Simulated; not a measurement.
Reactions of `NCS`.

Isolated molecules relaxed with PBE0-D4/def2-TZVP; ΔE leaves out vibrations. CCSD(T)/CBS adds triple-zeta CCSD(T) − MP2 to the extrapolated MP2 energy (def2 sets, frozen cores). This one scheme is used for every species. DFT in def2-TZVPP. Each species was taken in one conformer, which may not be the lowest.

```tsv
reaction	r2SCAN-D4 (kJ/mol)	MP2/CBS(def2) (kJ/mol)	B2PLYP (kJ/mol)	CCSD(T)/CBS(def2) (kJ/mol)
`NCS` + `CBO` → `CBOCN` + H₂S	12	21	11	14
`NCS` + `N[SiH2]N` → `NCN[SiH2]N` + H₂S	6	10	5	6
`NCS` + CH₃NH₂ → `CNCS` + NH₃	-16	-19	-14	-17
`NCS` + `[SiH3]CS` → `[SiH3]CSCS` + NH₃	-32	-43	-28	-35
```

Largest T1 diagnostic: 0.012, for `CBO`.

Wall times of runs on species here: PBE0-D4/def2-TZVP vibrational analysis (9 runs), 2.9 s to 2.5 min each. They ran on 2 to 4 threads of various AMD EPYC and Arm Neoverse processors (where recorded). Some shared hosts; development build.
